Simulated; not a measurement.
Input (CCSD(T)/def2-SVP):

Input:
```yaml
crystal:
  periodic: [false, false, false]
  atoms:
    - {symbol: Rh, position_ang: [0.00000000, 0.00000000, 0.00000000]}
basis:
  gaussian:
    orbitals: def2-SVP
magnetization: {spin_polarized: true, initial_magnetization: 3}
correlation: {method: ccsd_t, electrons: outside_noble_gas}
scf: {lower_state_search: full}
```

End of the output:

```
mean field evaluation 704: about -2982.4801 eV, gradient 1.9e-1 eV
mean field evaluation 736: about -2982.1749 eV, gradient 2.3e0 eV
mean field evaluation 768: about -2982.4361 eV, gradient 4.7e-1 eV
mean field evaluation 800: about -2982.4912 eV, gradient 1.6e-1 eV
mean field evaluation 832: about -2982.4923 eV, gradient 5.7e-3 eV
mean field evaluation 864: about -2982.4853 eV, gradient 3.7e-1 eV
mean field evaluation 896: about -2982.0820 eV, gradient 1.8e-2 eV
mean field evaluation 928: about -2982.4885 eV, gradient 2.9e-2 eV
mean field evaluation 960: about -2982.4735 eV, gradient 2.7e-1 eV
mean field evaluation 992: about -2982.4923 eV, gradient 5.1e-3 eV
mean field evaluation 1024: about -2982.4890 eV, gradient 3.0e-2 eV
mean field evaluation 1056: about -2982.1454 eV, gradient 1.2e1 eV
mean field evaluation 1088: about -2982.1399 eV, gradient 5.8e-1 eV
mean field -2985.54936884 eV, -109.7169156268 hartree, gradient 1.9e-6 eV, S^2 3.752418; 20 other end points of the search recorded, 0 dependent functions left out
determinant -2985.54936884 eV, -109.7169156268 hartree, with singles and doubles -2989.58619463 eV, -109.8652662382 hartree
determinant -2985.23045064 eV, -109.7051955990 hartree, with singles and doubles -2989.38503341 eV, -109.8578736997 hartree
determinant -2984.12377076 eV, -109.6645258637 hartree, with singles and doubles -2988.22401617 eV, -109.8152071032 hartree
determinant -2982.49231915 eV, -109.6045711227 hartree, with singles and doubles -2986.23101955 eV, -109.7419658285 hartree
determinant -2982.48188622 eV, -109.6041877197 hartree, with singles and doubles -2986.22447328 eV, -109.7417252573 hartree
determinant -2982.31939194 eV, -109.5982161653 hartree, with singles and doubles -2986.15357202 eV, -109.7391196842 hartree
determinant -2982.08195658 eV, -109.5894905766 hartree, with singles and doubles -2985.95434987 eV, -109.7317984052 hartree
determinant -2985.54936884 eV, -109.7169156268 hartree, with singles and doubles -2989.58636065 eV, -109.8652723395 hartree
determinant -2985.23045064 eV, -109.7051955990 hartree, with singles and doubles -2989.38990359 eV, -109.8580526758 hartree
4 core orbitals not correlated
reference -2985.54936884 eV, -109.7169156268 hartree; 6, 3 occupied and 21, 24 virtual orbitals, 223 factors
second order -3.92668622 eV of doubles, -0.00000000 eV of singles
coupled cluster: 0.05 GiB planned
cycle   1  -4.03699437 eV  change   -2.6e-6 eV  update   1.2e-6
perturbative correction -0.10426544 eV, -0.0038316841 hartree
Total energy: -2989.69062865 eV, -109.8691041177 hartree
```
